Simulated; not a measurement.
Born–Oppenheimer molecular dynamics of C3H12OSi2 (18 atoms, charge 0, multiplicity 1). It starts from a relaxed structure.

The calculation used RKS PBE/STO-3G.

| Quantity | Value |
| --- | --- |
| ensemble | NVT, Nosé–Hoover chain |
| time step | 1 fs |
| steps asked | 467 |
| set temperature | 1000 K |
| thermostat | time constant 100 fs, chain length 3 (defaults) |
| seed | 964822 |

Frames 20 fs apart, positions in Å, forces in eV/Å.

Velocities at 120 fs (Å/ps):

```
C -5.96 -8.83 2.44
O 2.75 -1.13 -4.97
C 11.88 -4.14 -2.01
C -5.28 4.27 3.20
Si -0.39 3.55 -0.39
Si 2.14 2.26 0.94
H -22.04 11.12 1.60
H 16.84 30.23 9.27
H -19.47 27.61 -0.20
H -34.22 16.38 -11.87
H -18.21 10.98 53.06
H -43.38 -20.20 9.20
H 13.32 -12.09 -21.34
H 14.61 -12.37 26.20
H -7.20 4.06 -0.01
H 27.61 13.74 -36.95
H -9.24 -64.02 -8.85
H -18.76 -45.82 0.44
```

```xyz
18
Properties=species:S:1:pos:R:3:forces:R:3 time_fs=120 energy_less_start_eV=1.356 T=667
C 0.622 -2.211 -1.044 1.72 -1.03 -1.48
O -0.191 -1.266 -0.300 0.78 0.65 1.39
C 0.804 -0.380 0.374 1.52 -0.67 2.26
C 0.105 0.930 0.734 1.33 1.54 -2.16
Si 0.205 1.938 -0.887 -1.17 1.34 -0.06
Si -1.638 0.613 1.108 -0.38 1.71 -1.18
H 1.699 -2.468 -0.595 -2.25 0.48 -0.76
H 0.016 -3.151 -1.111 0.29 0.01 -0.07
H 0.768 -1.819 -2.135 0.12 -0.59 1.34
H 1.678 -0.215 -0.271 0.48 0.18 -0.71
H 1.314 -0.792 1.347 -1.13 -0.36 -1.19
H 0.687 1.653 1.337 -0.06 -0.99 0.99
H 1.495 2.655 -0.985 -0.38 -0.48 -0.05
H -0.132 1.219 -2.112 0.34 -0.18 0.15
H -0.859 2.954 -0.766 0.49 -0.08 -0.18
H -2.204 1.806 1.564 -0.56 1.52 0.47
H -1.969 -0.240 2.108 -0.43 -2.44 1.90
H -2.254 0.401 -0.149 -0.73 -0.63 -0.65
18
Properties=species:S:1:pos:R:3:forces:R:3 time_fs=140 energy_less_start_eV=1.389 T=714
C 0.556 -2.325 -1.091 1.91 -0.74 0.54
O -0.103 -1.234 -0.270 0.39 -1.28 -1.69
C 0.904 -0.402 0.401 -0.04 -0.68 1.55
C 0.184 0.949 0.675 -1.24 1.42 0.98
Si 0.194 2.037 -0.884 0.46 -1.94 -0.69
Si -1.717 0.600 1.098 0.36 0.04 3.14
H 1.557 -2.777 -0.591 -2.18 1.13 -0.93
H -0.185 -3.164 -1.117 0.05 0.18 -0.01
H 0.831 -2.101 -2.208 -0.48 0.35 1.70
H 1.875 -0.314 -0.093 0.58 0.39 -1.18
H 1.214 -0.916 1.372 -0.49 0.40 -0.13
H 0.667 1.434 1.580 -0.56 -0.32 -0.79
H 1.515 2.512 -1.169 0.58 0.15 -0.15
H -0.167 0.966 -1.843 0.19 0.81 -0.07
H -0.679 3.147 -1.106 -0.66 0.44 0.46
H -2.434 1.852 1.698 1.17 -1.41 -1.01
H -1.550 -0.320 2.408 -0.78 1.09 -2.46
H -2.609 0.155 -0.022 0.74 -0.03 0.74
18
Properties=species:S:1:pos:R:3:forces:R:3 time_fs=160 energy_less_start_eV=1.854 T=545
C 0.487 -2.405 -1.047 4.45 -0.69 0.66
O -0.025 -1.257 -0.290 -1.45 -0.52 -1.02
C 0.924 -0.380 0.429 -0.63 -0.02 -1.36
C 0.066 0.984 0.603 1.18 -2.49 1.66
Si 0.216 2.080 -0.935 0.64 1.75 2.16
Si -1.713 0.580 1.171 1.61 -1.24 -3.82
H 1.297 -3.098 -0.477 -1.86 1.40 -0.65
H -0.315 -3.074 -1.370 -1.02 -0.08 0.17
H 1.078 -2.157 -2.003 -0.65 0.37 0.68
H 1.898 -0.217 -0.065 0.30 0.48 -1.07
H 1.261 -0.952 1.288 -0.15 -0.09 2.09
H 0.438 1.413 1.574 0.55 0.68 -1.07
H 1.610 2.542 -1.140 -0.53 -0.22 0.25
H -0.181 1.606 -2.218 -0.68 -0.52 -0.46
H -0.572 3.210 -0.376 0.27 -0.15 -1.09
H -2.251 1.824 1.350 -1.46 2.01 1.02
H -1.900 -0.518 1.968 0.11 -1.21 2.80
H -2.335 -0.095 0.072 -0.67 0.53 -0.95
18
Properties=species:S:1:pos:R:3:forces:R:3 time_fs=180 energy_less_start_eV=1.365 T=839
C 0.542 -2.405 -0.915 3.96 -1.92 0.69
O -0.103 -1.285 -0.334 -1.21 0.62 0.91
C 0.869 -0.405 0.354 0.24 0.53 -3.30
C 0.088 0.957 0.538 1.01 -0.41 2.59
Si 0.210 2.153 -0.888 0.16 -0.72 -1.86
Si -1.687 0.524 1.125 -0.86 1.93 3.40
H 1.006 -3.258 -0.253 -1.13 1.35 -0.07
H -0.082 -2.917 -1.611 -1.74 -0.63 -1.07
H 1.455 -2.125 -1.504 -0.08 0.41 -0.18
H 1.820 -0.358 -0.273 -0.64 0.61 -0.19
H 1.288 -0.809 1.253 -0.13 -0.81 2.28
H 0.713 1.389 1.418 -1.53 -0.03 -1.09
H 1.633 2.199 -1.117 0.33 0.32 -0.30
H -0.442 1.678 -2.139 0.36 -0.10 0.74
H -0.308 3.487 -0.787 -0.18 0.46 0.72
H -2.286 1.804 1.799 0.81 -1.26 -1.48
H -1.646 -0.195 2.512 0.00 -0.08 -2.31
H -2.675 0.159 0.078 0.62 -0.29 0.52
18
Properties=species:S:1:pos:R:3:forces:R:3 time_fs=200 energy_less_start_eV=1.338 T=912
C 0.662 -2.475 -0.793 -1.15 -1.16 3.09
O -0.242 -1.305 -0.417 3.18 -0.19 0.23
C 0.771 -0.352 0.234 1.86 -0.85 -2.82
C 0.087 0.935 0.616 1.85 3.61 -1.05
Si 0.242 2.189 -0.890 -1.28 -0.18 1.27
Si -1.655 0.531 1.129 0.25 -1.18 0.00
H 0.688 -3.322 0.001 -0.30 1.34 -0.48
H 0.264 -2.957 -1.637 -1.57 -0.99 -2.32
H 1.709 -2.361 -1.041 1.19 1.37 -0.09
H 1.733 -0.212 -0.457 -2.05 0.02 0.58
H 1.279 -0.747 1.095 0.08 -1.45 1.79
H 0.748 1.450 1.414 -1.43 -1.03 -0.58
H 1.527 2.430 -1.557 -0.15 -0.39 0.30
H -0.771 1.678 -1.779 0.04 0.09 -0.73
H -0.269 3.469 -0.392 0.22 -0.06 -0.19
H -2.287 1.592 1.770 -0.68 1.54 0.77
H -1.392 -0.462 2.139 -0.46 -0.47 0.25
H -2.595 0.073 0.107 0.39 -0.03 -0.03
18
Properties=species:S:1:pos:R:3:forces:R:3 time_fs=220 energy_less_start_eV=1.700 T=809
C 0.621 -2.565 -0.657 -0.32 -1.12 3.29
O -0.148 -1.318 -0.548 0.62 0.32 -0.58
C 0.788 -0.410 0.103 3.06 2.32 1.71
C 0.105 0.995 0.564 -0.25 0.10 -0.08
Si 0.164 2.242 -0.855 1.25 -0.10 -0.17
Si -1.630 0.534 1.182 -1.47 -0.36 -1.37
H 0.454 -3.254 0.266 0.14 0.98 -0.96
H 0.281 -3.109 -1.480 -1.54 -1.49 -2.49
H 1.702 -2.554 -0.795 1.05 0.98 0.03
H 1.879 -0.312 -0.404 -2.53 0.27 -0.03
H 1.140 -0.802 1.073 -0.18 -0.94 0.83
H 0.635 1.631 1.376 -0.04 -1.95 -0.92
H 1.558 2.020 -1.268 -0.29 0.42 -0.21
H -0.642 2.014 -2.056 -0.22 0.18 0.40
H 0.122 3.592 -0.276 -0.38 -0.22 -0.40
H -2.329 1.816 1.671 0.71 -1.71 0.10
H -1.766 -0.853 1.811 0.35 1.77 0.42
H -2.342 0.172 -0.067 0.05 0.55 0.44
18
Properties=species:S:1:pos:R:3:forces:R:3 time_fs=240 energy_less_start_eV=1.885 T=792
C 0.499 -2.690 -0.550 2.48 1.91 3.51
O 0.036 -1.286 -0.690 -1.41 -0.83 -0.22
C 0.833 -0.444 0.153 4.46 3.93 -0.85
C 0.103 0.909 0.489 -1.74 0.85 2.12
Si 0.164 2.301 -0.828 -1.20 -0.72 -0.61
Si -1.667 0.532 1.141 0.99 0.66 1.11
H 0.497 -3.101 0.547 -0.33 0.67 -1.62
H 0.010 -3.340 -1.199 -2.19 -1.69 -1.89
H 1.548 -2.687 -0.871 0.95 -0.41 -0.07
H 1.863 0.017 -0.333 -2.02 -1.67 -0.17
H 1.343 -0.848 1.035 -0.81 -1.14 1.16
H 0.385 1.352 1.524 0.96 -0.86 -1.77
H 1.370 2.347 -1.625 0.29 -0.18 0.01
H -0.987 2.118 -1.730 0.48 -0.26 0.01
H -0.115 3.638 -0.384 0.23 0.36 0.77
H -1.928 1.547 2.123 -0.46 1.33 -0.46
H -1.487 -0.365 2.280 -0.30 -1.37 -0.97
H -2.739 0.507 0.178 -0.37 -0.59 -0.08
18
Properties=species:S:1:pos:R:3:forces:R:3 time_fs=260 energy_less_start_eV=1.646 T=987
C 0.413 -2.736 -0.452 0.83 3.11 3.31
O 0.167 -1.281 -0.832 1.10 -0.39 0.43
C 0.924 -0.405 0.126 3.26 -0.50 0.71
C 0.153 0.874 0.429 -0.80 1.80 3.22
Si 0.097 2.302 -0.808 1.64 0.98 0.87
Si -1.682 0.566 1.177 0.48 -0.46 -1.52
H 0.515 -2.789 0.723 -0.35 -0.35 -2.11
H -0.420 -3.280 -0.806 -2.09 -1.22 -0.62
H 1.296 -3.176 -0.887 1.50 -0.35 -0.65
H 2.120 -0.071 0.013 -2.75 -0.92 -1.49
H 1.134 -0.925 1.097 -1.03 -0.50 0.12
H 0.767 1.317 1.352 -1.29 -0.74 -1.92
H 1.382 2.487 -1.555 -0.86 -0.32 0.30
H -1.023 2.235 -1.699 -0.42 0.06 -0.38
H 0.036 3.484 0.112 -0.31 -0.55 -0.87
H -2.215 1.792 1.901 0.61 -1.32 -0.23
H -1.708 -0.803 1.804 0.04 1.29 0.29
H -2.602 0.340 0.028 0.43 0.38 0.53
18
Properties=species:S:1:pos:R:3:forces:R:3 time_fs=280 energy_less_start_eV=2.118 T=837
C 0.319 -2.674 -0.411 0.80 -0.09 3.52
O 0.293 -1.332 -0.893 0.66 2.71 0.01
C 0.931 -0.455 0.116 2.71 1.22 0.27
C 0.055 0.927 0.576 5.71 -0.66 -1.56
Si 0.037 2.316 -0.770 -0.51 -1.85 -0.74
Si -1.602 0.565 1.116 -2.53 -1.01 1.53
H 0.442 -2.701 0.768 -0.27 -0.42 -2.21
H -0.653 -2.985 -0.674 -2.48 -1.81 -0.35
H 1.038 -3.368 -0.865 0.92 -0.24 -0.39
H 2.098 -0.269 -0.146 -2.44 0.92 -0.75
H 1.254 -1.021 1.030 -1.58 -0.20 0.54
H 0.828 1.309 1.380 -2.05 -0.46 -1.06
H 1.256 2.234 -1.496 0.98 0.25 -0.24
H -0.966 2.122 -1.860 0.21 0.17 0.99
H -0.092 3.567 -0.114 -0.19 0.91 0.30
H -1.991 1.864 1.749 -0.13 -1.20 0.39
H -1.671 -0.817 1.729 0.08 1.46 0.48
H -2.605 0.359 0.100 0.11 0.29 -0.72
18
Properties=species:S:1:pos:R:3:forces:R:3 time_fs=300 energy_less_start_eV=2.581 T=683
C 0.134 -2.715 -0.363 3.09 3.48 2.44
O 0.367 -1.231 -0.908 -1.54 -1.73 1.53
C 0.996 -0.332 0.147 0.48 -2.78 -1.17
C 0.157 0.932 0.480 2.44 -0.28 3.74
Si 0.057 2.263 -0.755 -0.77 2.32 -1.57
Si -1.629 0.515 1.093 0.67 0.94 1.19
H 0.240 -2.853 0.822 -0.52 0.45 -2.61
H -0.761 -3.127 -0.756 -2.04 -0.57 -0.63
H 0.991 -3.191 -0.842 0.56 -1.19 -0.07
H 2.004 -0.307 -0.272 1.00 2.47 -1.54
H 1.445 -0.844 1.022 -1.84 -0.70 1.38
H 0.854 1.285 1.383 -2.08 -0.08 -1.49
H 1.213 2.621 -1.621 -0.39 -0.40 0.63
H -1.079 1.929 -1.580 0.04 -0.24 -0.62
H -0.491 3.504 -0.142 0.72 -0.55 0.04
H -2.163 1.462 2.075 0.06 1.11 -1.02
H -1.558 -0.390 2.223 0.04 -1.66 -0.85
H -2.508 0.446 -0.087 0.07 -0.58 0.61
18
Properties=species:S:1:pos:R:3:forces:R:3 time_fs=320 energy_less_start_eV=1.781 T=1151
C 0.067 -2.538 -0.374 0.39 1.63 3.71
O 0.333 -1.175 -0.839 -0.43 0.00 -1.47
C 1.085 -0.388 0.132 1.48 -1.76 1.44
C 0.190 0.853 0.562 0.47 1.36 2.14
Si 0.010 2.269 -0.833 1.36 -1.02 2.06
Si -1.589 0.463 1.126 -0.64 -1.57 -0.31
H -0.181 -2.477 0.814 0.50 -0.83 -2.69
H -0.809 -2.840 -0.924 -1.17 -0.79 -0.63
H 0.914 -3.234 -0.566 0.18 -0.31 0.16
H 2.090 -0.158 -0.291 -0.13 1.38 -1.02
H 1.571 -1.102 0.934 -2.00 1.26 0.04
H 0.665 1.291 1.569 -0.54 -0.39 -2.55
H 1.406 2.502 -1.061 0.49 0.17 -0.93
H -0.785 2.008 -2.024 0.03 -0.16 0.13
H -0.364 3.495 -0.163 -0.60 0.11 0.02
H -2.268 1.760 1.561 0.69 -1.46 0.09
H -1.678 -0.856 1.944 0.06 2.06 -0.27
H -2.296 0.022 -0.077 -0.13 0.32 0.09
18
Properties=species:S:1:pos:R:3:forces:R:3 time_fs=340 energy_less_start_eV=1.812 T=1217
C -0.005 -2.425 -0.336 -1.63 1.59 3.87
O 0.259 -1.121 -0.891 1.95 2.38 -0.88
C 1.048 -0.279 0.106 0.76 -2.37 4.36
C 0.174 0.972 0.557 0.99 -0.99 2.72
Si 0.085 2.196 -0.794 -0.87 0.26 -2.59
Si -1.538 0.344 1.099 -0.54 0.31 -0.09
H -0.684 -2.201 0.669 1.74 -1.49 -2.09
H -0.659 -2.846 -1.078 -0.80 -1.24 -0.94
H 0.876 -3.071 -0.094 -0.06 -0.02 -0.01
H 2.101 0.090 -0.052 -0.27 -0.41 -1.66
H 1.296 -1.043 1.058 -1.05 2.20 -2.08
H 0.572 1.550 1.526 -0.31 -1.78 -2.01
H 1.310 2.705 -1.419 0.09 -0.03 0.72
H -0.511 1.439 -1.924 -0.04 0.59 0.46
H -0.785 3.293 -0.394 0.08 0.08 -0.10
H -2.009 1.629 1.483 -0.97 0.54 0.68
H -1.605 -0.581 2.253 0.35 0.36 -0.43
H -2.498 -0.136 0.092 0.59 0.01 0.07
```

Of the whole run (467 fs, mean temperature of the second half 1004 K): The conserved energy wandered by up to 6.8 meV per atom (net 5.3 meV per atom), which is poor conservation. A run of 0.47 ps of so small a system gives no equilibrium averages. Limits of this set-up: minimal basis.

Run time: 28 min on 1 thread of Arm Neoverse V1, on a shared host, peak memory 0.091 GiB.
